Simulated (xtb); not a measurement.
tert-butanol (C4H10O), SMILES CC(C)(O)C. All values are semi-empirical tight-binding results from xtb (GFN2-xTB unless named), good for trends rather than for accurate numbers. Coordinates come from a GFN2-xTB optimisation. The values are those of a single conformer.

Computed properties:
The point group as xtb finds it is Cs and the orbital gap is 12.18 eV. The dipole moment comes out as 1.83 D. The zero-point energy is 83.6 kcal/mol. The G − E(el) at 298.15 K (modified RRHO) is 65.2 kcal/mol and the static polarisability (D4 model) is 56.1 bohr³. The solvation energy, GFN2-xTB/ALPB(water) comes out as -3.7 kcal/mol. The solvation energy, GFN2-xTB/ALPB(chcl3) is -5.6 kcal/mol.

Computed IR lines (harmonic; lines under 4 % of the strongest left out, lines within 3 cm⁻¹ merged):
ν (cm⁻¹): 295 (vs), 333 (m), 450 (w), 459 (w), 944 (w), 958 (w), 1015 (w), 1136 (s), 1227 (vs), 1235 (s), 1327 (s), 1395 (m), 3018 (s), 3039 (m), 3050 (vs), 3054 (s) (against the strongest line: vs over 80 %, s over 45 %, m over 15 %, w over 4 %, vw less)
